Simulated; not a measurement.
Consider the redistribution: `C[SiH](C)[SiH2]Cl` + `C[SiH](F)CS` → `C[SiH](S)[SiH2]Cl` + `CC[SiH](C)F`.

Program: an electronic-structure code. Geometries: PBE0-D4/def2-TZVP. ΔE: electronic, gas phase. CCSD(T)/CBS adds triple-zeta CCSD(T) − MP2 to the extrapolated MP2 energy (def2 sets, frozen cores). Functionals use def2-TZVPP. Each species was taken in one conformer, which may not be the lowest.

```tsv
level	ΔE (kJ/mol)
ωB97X-V	-65.4
PBE0	-67.1
```

(1) What does CCSD(T)/CBS give? (Estimate.)

Largest T1 diagnostic among the species: 0.011.

Answers

(1) Computed: -67.3 kJ/mol. The listed levels differ from it by 1.9, 0.2 kJ/mol.

CCSD(T)/CBS has its own doubt, a few kJ/mol and more with outer-core shells, so smaller differences from it don't rank the levels.

Wall-clock times of runs on species here: CCSD(T)/def2-TZVPP single point (4 runs), 4.2 s to 4.8 min each. They ran on 2 to 4 threads of various AMD EPYC and Arm Neoverse processors, plus one NVIDIA H100 GPU for one of the runs. Shared hosts and GPUs; development build.
